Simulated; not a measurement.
Reactions of CH5FGeO, SMILES `FC[O][GeH3]`.

Gas-phase electronic energies from the program, PBE0-D4/def2-TZVP geometries. CBS: MP2 limit from def2 TZ/QZ plus the TZ coupled-cluster correction, frozen cores. This one scheme is used for every species. No spin–orbit coupling; open shells (•) take unrestricted orbitals. For Ge outer-core shells are correlated without core-valence functions, which leaves a few kJ/mol of doubt a bond. Scalar relativity is left out up to krypton. One conformer a species, not always the lowest.

(1) Order these by ΔE at CCSD(T)/CBS, lowest first. (Best estimate.)
A. `FC[O][GeH3]` → `[CH]F` + `[OH][GeH3]`
B. `FC[O][GeH3]` → `OCF` + `[GeH2]`
C. `FC[O][GeH3]` + HCl → `[Cl][GeH3]` + `OCF`
D. `FC[O][GeH3]` → `[GeH3]`• + `[O]CF`•
E. `FC[O][GeH3]` + H₂ → `C[O][GeH3]` + H–F
F. `FC[O][GeH3]` + `OC(F)F` → `FC(F)[O][GeH3]` + `OCF`
G. `FC[O][GeH3]` + `CO[SiH2]S` → `CO[SiH2][S][GeH3]` + `OCF`
H. `FC[O][GeH3]` + H₂O → `OC[O][GeH3]` + H–F

Largest T1 diagnostic: 0.021, for `[O]CF`•.

## Answers

(1) E (-15.2 kcal/mol), C (-10.9 kcal/mol), G (-7.6 kcal/mol), F (-1.2 kcal/mol), H (+2.9 kcal/mol), B (+45.9 kcal/mol), A (+85.5 kcal/mol), D (+96.0 kcal/mol).

Wall times of runs on species here: PBE0-D4/def2-TZVP vibrational analysis (17 runs), 0.15 s to 1.9 min each. They ran on 2 to 4 threads of various AMD EPYC, Arm Neoverse and Intel Xeon processors (where recorded), plus one NVIDIA H100 GPU for one of the runs. Some shared hosts and GPUs; development build.
